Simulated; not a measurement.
Reaction (ligand exchange at the Si–O bond): `C=C[SiH](O)O[SiH2]O` + `CN[SiH2]F` → `CN([SiH2]O)[SiH2]F` + `C=C[SiH](O)O`

Gas-phase electronic energies from the program, PBE0-D4/def2-TZVP geometries. CBS: MP2 limit from def2 TZ/QZ plus the TZ coupled-cluster correction, frozen cores. DFT in def2-TZVPP. B3LYP here is the variant with VWN-RPA as its local correlation; programs differ in this. One conformer a species, not always the lowest.

`C=C[SiH](O)O[SiH2]O`:

Z-matrix (Å, degrees):
```
Si
C 1 1.845
O 1 1.633 2 109.6
O 1 1.652 2 106.8 3 119.7
H 1 1.484 2 113.2 3 -120.2
C 2 1.330 1 122.8 3 5.2
H 2 1.089 1 118.8 3 -175.1
Si 3 1.638 1 138.2 2 95.2
H 4 0.959 1 116.6 2 155.4
H 6 1.086 2 122.3 1 179.9
H 6 1.086 2 121.5 1 -0.2
O 8 1.638 3 111.2 1 29.1
H 8 1.486 3 107.5 1 -93.0
H 8 1.477 3 109.3 1 146.2
H 12 0.961 8 116.2 3 -46.6
```

`CN[SiH2]F`:

Cartesian coordinates in Å:
```
C -0.063 -1.208 -0.721
N 0.022 -0.401 0.479
Si -0.031 1.290 0.532
F 1.324 2.020 0.073
H 0.917 -1.533 -1.087
H -0.680 -2.096 -0.556
H -0.536 -0.628 -1.517
H 0.369 -0.899 1.283
H -0.261 1.696 1.936
H -1.063 1.758 -0.421
```

`CN([SiH2]O)[SiH2]F`:

Cartesian coordinates in Å:
```
C 0.106 -1.378 0.782
N -0.238 -0.190 -0.007
Si -0.067 1.338 0.781
O 1.477 1.680 1.230
Si -0.607 -0.395 -1.661
F 0.708 -0.647 -2.546
H -0.255 -1.274 1.809
H 1.186 -1.547 0.820
H -0.362 -2.271 0.358
H -0.799 1.306 2.067
H -0.600 2.351 -0.164
H 2.127 1.805 0.536
H -1.434 -1.612 -1.828
H -1.243 0.834 -2.179
```

`C=C[SiH](O)O`:

Z-matrix (Å, degrees):
```
Si
C 1 1.850
O 1 1.645 2 111.7
O 1 1.645 2 105.0 3 122.8
H 1 1.482 2 113.5 3 -116.0
C 2 1.331 1 123.3 3 -125.4
H 2 1.089 1 118.4 3 54.2
H 3 0.959 1 116.8 2 49.8
H 4 0.958 1 117.3 2 173.4
H 6 1.087 2 122.2 1 179.5
H 6 1.086 2 121.3 1 -0.5
```

| level | ΔE (kJ/mol) | difference from CCSD(T)/CBS |
| --- | --- | --- |
| PBE-D4 | 51.0 | -5.5 |
| r2SCAN-D4 | 58.5 | 2.0 |
| PBE0-D4 | 54.9 | -1.6 |
| B3LYP-D4 | 61.3 | 4.8 |
| ωB97X-V | 58.7 | 2.2 |
| ωB97M-V | 57.4 | 0.9 |
| B2PLYP | 59.9 | 3.4 |
| PBE | 51.5 | -5.0 |
| r2SCAN | 58.3 | 1.8 |
| PBE0 | 55.2 | -1.3 |
| B3LYP | 62.3 | 5.8 |
| HF/def2-TZVPP | 73.9 | 17.4 |
| MP2/def2-TZVPP | 53.8 | -2.7 |
| SCS-MP2/def2-TZVPP | 57.4 | 0.9 |
| CCSD/def2-TZVPP | 58.5 | 2.0 |
| CCSD(T)/def2-TZVPP | 55.6 | -0.9 |
| HF/def2-QZVPP | 75.0 | 18.5 |
| MP2/def2-QZVPP | 54.7 | -1.8 |
| SCS-MP2/def2-QZVPP | 58.3 | 1.8 |
| HF/CBS(def2) | 75.2 | 18.7 |
| MP2/CBS(def2) | 54.7 | -1.8 |
| CCSD/CBS(def2) | 59.5 | 3.0 |
| CCSD(T)/CBS | 56.5 | 0 |

Largest T1 diagnostic among the species: 0.012.

From PBE to PBE0 (25 % exact exchange), in def2-TZVPP and without D4, ΔE moves by +3.7 kJ/mol. In def2-TZVPP, CCSD(T) changes the Hartree–Fock value by −18.3 kJ/mol (the triples alone add −3.0 kJ/mol) and MP2 changes it by −20.2 kJ/mol.

CCSD(T)/CBS has its own doubt, a few kJ/mol and more with outer-core shells, so smaller differences from it don't rank the levels.

Wall-clock times of runs on species here (10 to 15 atoms): PBE-D4/def2-TZVPP single point (4 runs), 2.1 to 5.5 s each on 2 to 4 threads, plus one NVIDIA H100 GPU for 2 of the runs; r2SCAN-D4/def2-TZVPP single point (4 runs), 4.3 to 7.5 s each on 2 to 4 threads, plus one NVIDIA H100 GPU for 2 of the runs; B97M-V/def2-TZVPP single point (3 runs), 7.5 to 9 s each on 2 to 4 threads, plus one NVIDIA H100 GPU for one of the runs; wB97M-V/def2-TZVPP single point (4 runs), 7 to 18 s each on 2 to 4 threads, plus one NVIDIA H100 GPU for 2 of the runs; CCSD(T)/def2-TZVPP single point (4 runs), 12 s to 2.3 min each on 2 to 4 threads, plus one NVIDIA H100 GPU for 3 of the runs; PBE0-D4/def2-TZVP vibrational analysis (3 runs), 2.1 to 3.2 min each on 2 to 4 threads, plus one NVIDIA H100 GPU for one of the runs. They ran on AMD EPYC 7R13 or Arm Neoverse V2 (where recorded). Some hosts and some GPUs were shared with other jobs. The program was a development build.
